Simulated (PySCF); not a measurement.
State search for NaAt

Unrestricted PBE0; basis Na cc-pVDZ, At cc-pVDZ-PP with ECP60; scalar-relativistic core potentials; PySCF 2.14. Outer shells of the fragments: Na 3s1; At 5d10 6s2 6p5.

Followed along the bond (rough minima from three points):

```tsv
2Ms+1	unpaired	⟨S²⟩ at the start	R at minimum (Å)	Te (eV)
1	none	0.00	2.82	0.00
3	σ ↑, π ↑	2.00	none in the scan	≤ 3.01
```

Solutions found at the starting distance of 3.000 Å, counted from the lowest of them; the search is not exhaustive and high or unbound solutions are not listed, so other states can lie among these:

| 2Ms+1 | unpaired | term | E (eV) | ⟨S²⟩ | ⟨Lz²⟩ | μ (D) |
| --- | --- | --- | --- | --- | --- | --- |
| 1 | none | ¹Σ⁺ | 0.00 | 0.00 | 0.00 | -9.39 |
| 3 | σ ↑, π ↑ | ³Π | 3.07 | 2.00 | 1.00 | 2.65 |
| 1 | σ ↑, π ↓ | mixed | 3.10 | 1.00 | 1.00 | 2.83 |
| 3 | σ ↑↑ | ³Σ⁺ | 3.44 | 2.00 | 0.00 | 2.30 |
| 3 | π ↑↑ | mixed | 4.58 | 2.00 | 2.00 | 1.67 |
| 3 | π ↑↑ | mixed | 4.69 | 2.00 | 2.00 | 1.89 |

A term symbol is given only where ⟨S²⟩ and ⟨Lz²⟩ are close to those of a pure state; real π, δ and φ orbitals otherwise mix terms. A positive dipole means Na(−)At(+).

Spin–orbit coupling is left out, which matters for elements this heavy, above all for dissociation energies. Counting both spins, an empty level lies below a filled one in some of these solutions, because spin and occupation are held.

The PySCF run behind this (2 atoms in its input) took 3 s (wall time) on one thread (processor not recorded).
